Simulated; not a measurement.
Reactions of BH6NSeSi (`NB[Se][SiH3]`).

Program: an electronic-structure code. Geometries: PBE0-D4/def2-TZVP. ΔE: electronic, gas phase. CCSD(T)/CBS adds triple-zeta CCSD(T) − MP2 to the extrapolated MP2 energy (def2 sets, frozen cores). This one scheme is used for every species. DFT in def2-TZVPP. B3LYP here is the variant with VWN-RPA as its local correlation; programs differ in this. def2 core potentials past Kr. For Br, Ga, Ge, In, Se outer-core shells are correlated without core-valence functions, which leaves a few kJ/mol of doubt a bond. Scalar relativity is left out up to krypton. Each species was taken in one conformer, which may not be the lowest.

```tsv
reaction	CCSD(T)/CBS(def2) (kJ/mol)
`NB[Se][SiH3]` → `NB[SeH]` + `[SiH2]`	296
`NB[Se][SiH3]` + `[OH][In]([OH])[SH]` → `[OH][In]([SH])[O][SiH3]` + `NB[SeH]`	?
`NB[Se][SiH3]` + `[F][GaH][Cl]` → `[SiH3][Se][GaH][Cl]` + `NBF`	-101
`NB[Se][SiH3]` + CH₃NH₂ → `CNBN` + `[SiH3][SeH]`	-33
`NB[Se][SiH3]` + HBr → `NBBr` + `[SiH3][SeH]`	-22
`NB[Se][SiH3]` → `[SiH3]NB[SeH]`	17
`NB[Se][SiH3]` + CH₃NH₂ → `NC[Se][SiH3]` + `BN`	95
`NB[Se][SiH3]` + `[CH2]1[GeH2][Se]1` → `[SiH3][GeH]1[CH2][Se]1` + `NB[SeH]`	?
`NB[Se][SiH3]` + dimethylamine → `CN(C)BN` + `[SiH3][SeH]`	-37
`NB[Se][SiH3]` + `BC=C` → `B/C=C/[Se][SiH3]` + `BN`	?
```

(1) Fill in the missing values. (Best estimate.)

Largest T1 diagnostic: 0.016, for `[OH][In]([OH])[SH]`.

Answers

(1) The program gave: `NB[Se][SiH3]` + `[OH][In]([OH])[SH]` → `[OH][In]([SH])[O][SiH3]` + `NB[SeH]`: -46.1 kJ/mol; `NB[Se][SiH3]` + `[CH2]1[GeH2][Se]1` → `[SiH3][GeH]1[CH2][Se]1` + `NB[SeH]`: +28.9 kJ/mol; `NB[Se][SiH3]` + `BC=C` → `B/C=C/[Se][SiH3]` + `BN`: +87.3 kJ/mol.

Wall-clock times of runs on species here (2 to 14 atoms): PBE0-D4/def2-TZVPP single point (22 runs), 0.25 to 8.1 s each on 2 to 4 threads; PBE0-D4/def2-TZVP vibrational analysis (18 runs), 0.9 s to 3.1 min each on 2 to 4 threads, plus one NVIDIA H100 GPU for one of the runs. They ran on various AMD EPYC, Arm Neoverse and Intel Xeon processors (where recorded). Some hosts and some GPUs were shared, so the times are rough. The program was a development build.
